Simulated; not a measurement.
`[SiH3][CH2][AlH][CH2]Cl` + `B[SiH](N)Cl` → `[BH2][AlH][CH2][SiH3]` + `N[SiH](Cl)CCl`  (redistribution)

Calculated with an electronic-structure code (gas phase, PBE0-D4/def2-TZVP geometries, no zero-point term in ΔE). CBS: MP2 limit from def2 TZ/QZ plus the TZ coupled-cluster correction, frozen cores. DFT in def2-TZVPP. B3LYP here is the variant with VWN-RPA as its local correlation; programs differ in this. Each species was taken in one conformer, which may not be the lowest. Close contacts that the SMILES don't draw, and that count in the energies: Cl···Al 2.48 Å in `[SiH3][CH2][AlH][CH2]Cl`; Cl···B 2.18 Å in `B[SiH](N)Cl`.

`[SiH3][CH2][AlH][CH2]Cl`:

Z-matrix (Å, degrees):
```
Si
C 1 1.862
H 1 1.492 2 110.6
H 1 1.491 2 110.1 3 118.3
H 1 1.489 2 113.4 3 -120.9
Al 2 1.950 1 113.3 3 -55.0
H 2 1.096 1 108.2 3 -175.9
H 2 1.095 1 109.2 3 67.3
Cl 6 2.477 2 110.7 1 -127.2
C 6 1.961 2 118.1 1 -75.1
H 6 1.582 2 123.9 1 101.4
H 10 1.087 6 122.0 2 9.9
H 10 1.087 6 122.4 2 163.9
```

`B[SiH](N)Cl`:

Cartesian coordinates in Å:
```
B -0.110 0.152 -1.585
Si -0.063 -0.551 0.221
N 0.807 0.136 1.494
Cl -1.901 0.523 -0.393
H -0.474 -0.535 -2.489
H 0.354 1.236 -1.779
H -0.569 -1.860 0.688
H 0.650 -0.105 2.458
H 1.306 1.004 1.387
```

`[BH2][AlH][CH2][SiH3]`:

```xyz
12

B    -0.424    2.313    1.256
Al    0.531    1.197   -0.271
C     0.889   -0.719   -0.073
Si   -0.530   -1.792   -0.634
H    -1.617    2.426    1.329
H     0.176    2.890    2.121
H     0.959    1.893   -1.641
H     1.099   -0.964    0.974
H     1.770   -0.983   -0.668
H    -0.894   -1.483   -2.045
H    -1.735   -1.531    0.204
H    -0.224   -3.247   -0.551
```

`N[SiH](Cl)CCl`:

Cartesian coordinates in Å:
```
N -1.381 -0.202 0.808
Si 0.042 0.617 0.380
Cl 1.539 0.601 1.806
C 0.746 -0.199 -1.155
Cl 0.867 -1.964 -0.904
H -1.375 -1.210 0.832
H -2.004 0.181 1.500
H -0.272 2.043 0.139
H 1.744 0.169 -1.392
H 0.094 -0.036 -2.014
```

```
             level  ΔE (kcal/mol)  difference from CCSD(T)/CBS
         r2SCAN-D4            7.7                          4.7
           PBE0-D4            6.4                          3.4
          B3LYP-D4            3.7                          0.7
           ωB97M-V            5.2                          2.2
               PBE            9.4                          6.4
            r2SCAN            7.7                          4.7
              PBE0            6.4                          3.4
             B3LYP            3.7                          0.7
    MP2/def2-TZVPP            4.4                          1.4
   CCSD/def2-TZVPP            0.9                         -2.1
CCSD(T)/def2-TZVPP            3.2                          0.2
     HF/def2-QZVPP           -8.0                        -11.0
    MP2/def2-QZVPP            4.3                          1.3
      HF/CBS(def2)           -8.0                        -11.0
     MP2/CBS(def2)            4.2                          1.2
    CCSD/CBS(def2)            0.7                         -2.3
       CCSD(T)/CBS            3.0                            0
```

Largest T1 diagnostic among the species: 0.012.

In def2-TZVPP, CCSD(T) changes the Hartree–Fock value by +11.1 kcal/mol (the triples alone add +2.3 kcal/mol) and MP2 changes it by +12.3 kcal/mol. From PBE to PBE0 (25 % exact exchange), in def2-TZVPP and without D4, ΔE moves by −3.1 kcal/mol.

CCSD(T)/CBS has its own doubt, a few kJ/mol and more with outer-core shells, so smaller differences from it don't rank the levels.

Wall-clock times of runs on species here (9 to 13 atoms): PBE0-D4/def2-TZVPP single point (4 runs), 1.6 to 4.3 s each; r2SCAN-D4/def2-TZVPP single point (4 runs), 2 to 7.5 s each; B97M-V/def2-TZVPP single point (3 runs), 7.5 to 15 s each; MP2/def2-QZVPP single point (4 runs), 11 to 33 s each; PBE0-D4/def2-TZVP relaxation (4 runs), 26 to 60 s each; PBE0-D4/def2-TZVP vibrational analysis (3 runs), 88 s to 3.5 min each. They ran on 2 to 4 threads of various AMD EPYC and Arm Neoverse processors. The hosts were shared with other jobs. The program was a development build.
